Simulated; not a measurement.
Reaction (redistribution): `[CH3][Al]([AlH2])[SiH3]` + `OB(Cl)CCl` → `O[B]([AlH2])CCl` + `[CH3][Al]([SiH3])[Cl]`

Gas-phase electronic energies from the program, PBE0-D4/def2-TZVP geometries. CCSD(T)/CBS adds triple-zeta CCSD(T) − MP2 to the extrapolated MP2 energy (def2 sets, frozen cores). Functionals use def2-TZVPP. B3LYP here is the variant with VWN-RPA as its local correlation; programs differ in this. One conformer a species, not always the lowest. Close contacts that the SMILES don't draw, and that count in the energies: Cl···Al 2.60 Å in `O[B]([AlH2])CCl`.

```json
{"level": "PBE-D4", "ΔE (kJ/mol)": "-45.0", "difference from CCSD(T)/CBS": "10.2"}
{"level": "r2SCAN-D4", "ΔE (kJ/mol)": "-53.6", "difference from CCSD(T)/CBS": "1.6"}
{"level": "PBE0-D4", "ΔE (kJ/mol)": "-47.1", "difference from CCSD(T)/CBS": "8.1"}
{"level": "B3LYP-D4", "ΔE (kJ/mol)": "-52.7", "difference from CCSD(T)/CBS": "2.5"}
{"level": "ωB97X-V", "ΔE (kJ/mol)": "-55.5", "difference from CCSD(T)/CBS": "-0.3"}
{"level": "ωB97M-V", "ΔE (kJ/mol)": "-63.2", "difference from CCSD(T)/CBS": "-8.0"}
{"level": "B2PLYP", "ΔE (kJ/mol)": "-52.7", "difference from CCSD(T)/CBS": "2.5"}
{"level": "PBE", "ΔE (kJ/mol)": "-43.4", "difference from CCSD(T)/CBS": "11.8"}
{"level": "r2SCAN", "ΔE (kJ/mol)": "-53.3", "difference from CCSD(T)/CBS": "1.9"}
{"level": "PBE0", "ΔE (kJ/mol)": "-45.7", "difference from CCSD(T)/CBS": "9.5"}
{"level": "B3LYP", "ΔE (kJ/mol)": "-50.0", "difference from CCSD(T)/CBS": "5.2"}
{"level": "HF/def2-TZVPP", "ΔE (kJ/mol)": "-50.9", "difference from CCSD(T)/CBS": "4.3"}
{"level": "MP2/def2-TZVPP", "ΔE (kJ/mol)": "-54.6", "difference from CCSD(T)/CBS": "0.6"}
{"level": "SCS-MP2/def2-TZVPP", "ΔE (kJ/mol)": "-53.6", "difference from CCSD(T)/CBS": "1.6"}
{"level": "CCSD/def2-TZVPP", "ΔE (kJ/mol)": "-49.8", "difference from CCSD(T)/CBS": "5.4"}
{"level": "CCSD(T)/def2-TZVPP", "ΔE (kJ/mol)": "-50.1", "difference from CCSD(T)/CBS": "5.1"}
{"level": "HF/def2-QZVPP", "ΔE (kJ/mol)": "-51.5", "difference from CCSD(T)/CBS": "3.7"}
{"level": "MP2/def2-QZVPP", "ΔE (kJ/mol)": "-57.7", "difference from CCSD(T)/CBS": "-2.5"}
{"level": "SCS-MP2/def2-QZVPP", "ΔE (kJ/mol)": "-56.9", "difference from CCSD(T)/CBS": "-1.7"}
{"level": "HF/CBS(def2)", "ΔE (kJ/mol)": "-51.6", "difference from CCSD(T)/CBS": "3.6"}
{"level": "MP2/CBS(def2)", "ΔE (kJ/mol)": "-59.7", "difference from CCSD(T)/CBS": "-4.5"}
{"level": "CCSD/CBS(def2)", "ΔE (kJ/mol)": "-54.8", "difference from CCSD(T)/CBS": "0.4"}
{"level": "CCSD(T)/CBS", "ΔE (kJ/mol)": "-55.2", "difference from CCSD(T)/CBS": "0"}
```

Largest T1 diagnostic among the species: 0.013.

CCSD(T)/CBS has its own doubt, a few kJ/mol and more with outer-core shells, so smaller differences from it don't rank the levels.

Wall times of runs on species here (8 to 12 atoms): PBE-D4/def2-TZVPP single point (4 runs), 1.6 to 3.9 s each on 2 to 4 threads; r2SCAN-D4/def2-TZVPP single point (4 runs), 2.5 to 8.5 s each on 2 to 4 threads; wB97X-V/def2-TZVPP single point (4 runs), 4.5 to 13 s each on 2 to 4 threads; wB97M-V/def2-TZVPP single point (4 runs), 6.5 to 20 s each on 2 to 4 threads; PBE0-D4/def2-TZVP relaxation (4 runs), 13 s to 2 min each on 2 to 4 threads; PBE0-D4/def2-TZVP vibrational analysis (2 runs), 76 s to 3.5 min each on 2 threads. They ran on Arm Neoverse V1 or Intel Xeon Platinum 8488C (where recorded). Some hosts were shared, and the program was a development build.
